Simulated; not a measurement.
Effect of the nuclear size on the mendelevium ion Md3+, [Rn] 5f12. All-electron calculation, Dirac Kohn-Sham, PBE, spin-unpolarised, spherical densities, finite nucleus; open shells are shared between the two j in proportion to 2j + 1; Fermi nuclear charge, rms radius 5.89 fm. Program: a radial shooting solver on a logarithmic mesh with Libxc functionals. The rms radius is varied about that value; shifts are against it.

rms radius (fm)  total energy shift (eV)  density at nucleus (e/bohr^3)  1s1/2 shift (meV)  2s1/2 shift (meV)  5p1/2 shift (meV)  6s1/2 shift (meV)  6p1/2 shift (meV)  5f7/2 shift (meV)  7s1/2 (empty) shift (meV)
4.8492                              -291                      1.525e+07            -109000             -20400              -38.4              -76.5              -6.07               5.83                      -12.3
5.4679                              -120                        1.4e+07             -45200              -8420              -15.9              -31.6              -2.52               2.41                      -5.08
5.8921                                 0                      1.328e+07              0.000              0.000              0.000              0.000              0.000              0.000                      0.000
6.2928                               116                      1.267e+07              43600               8120               15.4               30.5               2.44              -2.33                       4.89
6.717                                242                       1.21e+07              90600              16900               32.1               63.3               5.08              -4.84                       10.2

Slopes of the eigenvalues against <r^2> in GHz/fm^2, as finite differences over the two radii next to the reference (eigenvalue slopes, not the field-shift constants of lines): 1s1/2 2210000, 2s1/2 412000, 5p1/2 781, 6s1/2 1550, 6p1/2 123, 5f7/2 -118, 7s1/2 (empty) 249.

Run times: 5 timed runs behind this took 0.44 to 0.45 s of wall time each (median 0.45 s), on one thread (processor not recorded).
